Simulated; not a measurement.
Starting geometry of a relaxation: Cl2H2O2Si2 (intended: SMILES Cl[Si]1(Cl)O[SiH2]O1), H7 moved onto Si2.

```xyz
8

Cl     1.7461    -1.9085     0.1006
Si     0.6111    -0.1584    -0.0897
Cl     1.7526     1.5977    -0.0785
O     -0.4655    -0.2245    -1.4229
Si    -1.7636    -0.1647    -0.2998
O     -0.6832    -0.0986     1.0338
H      1.3365    -0.1240     1.1884
H     -2.5341     1.0811    -0.4319
```
Charge 0, spin multiplicity 1.

Question: What does the optimisation end at, by B3LYP (VWN5)/def2-TZVP, restricted?

Answer: After 25 energy evaluations the energy has fallen by 98.9 kcal/mol and it rearranges, SMILES O=[SiH]O[SiH](Cl)Cl. Against the start: No longer counted as bonds: Si2–O4 (1.71 → 3.96 Å). The end point (Cs): minimum.

Final geometry:
```xyz
8

Cl     1.7581    -1.9463    -0.1315
Si     1.1293    -0.1901     0.6972
Cl     2.2332     1.3699    -0.0198
O     -1.4530     0.3090    -2.2664
Si    -1.6112     0.2623    -0.7627
O     -0.4537     0.0476     0.3481
H      1.2640    -0.2585     2.1522
H     -2.8668     0.4062    -0.0171
```

Another start of this set ends 32.4 kcal/mol lower at this level (the intended structure, SMILES Cl[Si]1(Cl)O[SiH2]O1; C2v). Bonds are judged by distance (1.2 times the sum of covalent radii, 1.32 for bridging hydrogen, 1.5 where pieces are held stiffly; atoms across a flat four-ring of two O, N, S or halogen bridges, and doubly bridged s-block atoms, are not joined).
